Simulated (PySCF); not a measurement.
Electron correlation in Rb- (rubidium, charge -1)

[Kr] 5s2, closed-shell 1S. Calculation: PySCF 2.14, in aug-cc-pwCVTZ-X2C with one added diffuse shell each of s, p, d, f type (11s10p8d4f, 109 functions); scalar relativity by spin-free X2C-1e. Frozen: [Kr]; 2 electrons correlated.

With two correlated electrons CCSD is exact within the correlated space (frozen core and kept virtual orbitals).

```json
{"level": "CCSD", "correlation energy (mhartree)": "-19.89"}
```

Diagnostics: T1 = 0.060, D1 = 0.0854, largest double amplitude 0.111.

T1 exceeds 0.03, a sign that the reference determinant is poor.

Cost of the coupled-cluster step: about 12 core-seconds, for 2 correlated electrons.

Iterations:

```
CC2 = 0
CCSD nocc = 1, nmo = 91
frozen orbitals [0, 1, 2, 3, 4, 5, 6, 7, 8, 9, 10, 11, 12, 13, 14, 15, 16, 17]
max_cycle = 100
direct = 0
conv_tol = 1e-08
conv_tol_normt = 1e-06
diis_space = 8
diis_start_cycle = 0
Init t2, MP2 energy = -2979.16190351295  E_corr(MP2) -0.0133929460506241
Init E_corr(CCSD) = -0.0133929461145306
cycle = 1  E_corr(CCSD) = -0.0156692434985738  dE = -0.00227629738  norm(t1,t2) = 0.0704103
cycle = 2  E_corr(CCSD) = -0.0174202441482037  dE = -0.00175100065  norm(t1,t2) = 0.0421599
cycle = 3  E_corr(CCSD) = -0.0196527439486236  dE = -0.0022324998  norm(t1,t2) = 0.0270634
cycle = 4  E_corr(CCSD) = -0.0198295587540678  dE = -0.000176814805  norm(t1,t2) = 0.00699339
cycle = 5  E_corr(CCSD) = -0.0198769973522695  dE = -4.74385982e-05  norm(t1,t2) = 0.00453207
cycle = 6  E_corr(CCSD) = -0.0198980895075853  dE = -2.10921553e-05  norm(t1,t2) = 0.00208437
cycle = 7  E_corr(CCSD) = -0.0199061360457486  dE = -8.04653816e-06  norm(t1,t2) = 0.00103624
cycle = 8  E_corr(CCSD) = -0.0198829513929813  dE = 2.31846528e-05  norm(t1,t2) = 0.000394622
cycle = 9  E_corr(CCSD) = -0.0198921598360338  dE = -9.20844305e-06  norm(t1,t2) = 0.00020461
cycle = 10  E_corr(CCSD) = -0.0198928926728473  dE = -7.32836813e-07  norm(t1,t2) = 5.14266e-05
cycle = 11  E_corr(CCSD) = -0.0198931152056706  dE = -2.22532823e-07  norm(t1,t2) = 1.93098e-05
cycle = 12  E_corr(CCSD) = -0.019893024988739  dE = 9.02169316e-08  norm(t1,t2) = 6.45972e-06
cycle = 13  E_corr(CCSD) = -0.0198930492244626  dE = -2.42357235e-08  norm(t1,t2) = 2.22544e-06
cycle = 14  E_corr(CCSD) = -0.0198930495326596  dE = -3.08197072e-10  norm(t1,t2) = 7.9672e-07
CCSD converged
E(CCSD) = -2979.168403616427  E_corr = -0.01989304953265965
```
